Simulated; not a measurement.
All-electron atom: the rhenium ion Re6+ in [Xe] 4f14 5d0.5 6p0.5 (fractional occupations, a model configuration).

Calculated with a radial shooting solver on a logarithmic mesh with Libxc functionals: scalar-relativistic Kohn-Sham, RPBE, spin-polarised, spherical densities, point nucleus; open shells are filled with parallel spins first (spin-orbit coupling, left out, can overturn this in heavy ions).

Energy parts (eV):
part                       energy
total                  -454009.64
kinetic                 501863.97
electron-nucleus      -1118368.81
Hartree                 171428.27
exchange-correlation     -8933.07

Orbitals (lengths in bohr, moments of r in powers of bohr; <r^-3> diverges for s and p1/2):
| orbital | occ. | eigenvalue (eV) | <r^-3> |
|---|---|---|---|
| 1s up | 1 | -71752.12 | - |
| 1s down | 1 | -71752.11 | - |
| 2s up | 1 | -12508.37 | - |
| 2s down | 1 | -12508.33 | - |
| 2p up | 3 | -10924.20 | 20800 |
| 2p down | 3 | -10924.15 | 20800 |
| 3s up | 1 | -2958.421 | - |
| 3s down | 1 | -2958.402 | - |
| 3p up | 3 | -2491.402 | 4665 |
| 3p down | 3 | -2491.379 | 4665 |
| 3d up | 5 | -1962.818 | 595.5 |
| 3d down | 5 | -1962.782 | 595.5 |
| 4s up | 1 | -681.6416 | - |
| 4s down | 1 | -681.5923 | - |
| 4p up | 3 | -528.4985 | 1091 |
| 4p down | 3 | -528.4513 | 1091 |
| 4d up | 5 | -336.5160 | 119.7 |
| 4d down | 5 | -336.4585 | 119.7 |
| 5s up | 1 | -164.5035 | - |
| 5s down | 1 | -164.0256 | - |
| 5p up | 3 | -124.5136 | 180.2 |
| 5p down | 3 | -123.8995 | 181.4 |
| 4f up | 7 | -123.1967 | 21.14 |
| 4f down | 7 | -123.0866 | 21.18 |
| 5d up | 0.5 | -76.4427 | 13.90 |
| 5d down | 0 | -75.6950 | 13.97 |
| 6s up | 0 | -63.4596 | - |
| 6s down | 0 | -62.8282 | - |
| 6p up | 0.5 | -51.9461 | 43.21 |
| 6p down | 0 | -51.1560 | 44.77 |
| 5f up | 0 | -38.6062 | 1.230 |
| 6d up | 0 | -37.4590 | 3.842 |
| 7p up | 0 | -29.4785 | 19.21 |

The highest occupied level is 6p up at -51.946 eV. The configuration is held as typed, so some empty levels lie below it. Summed over all electrons, <r^2> = 27.15 bohr^2, which gives a Langevin (diamagnetic) susceptibility term of -21.5 x 10^-6 cm^3/mol.

The calculation behind this took 0.34 s on one thread (processor not recorded).
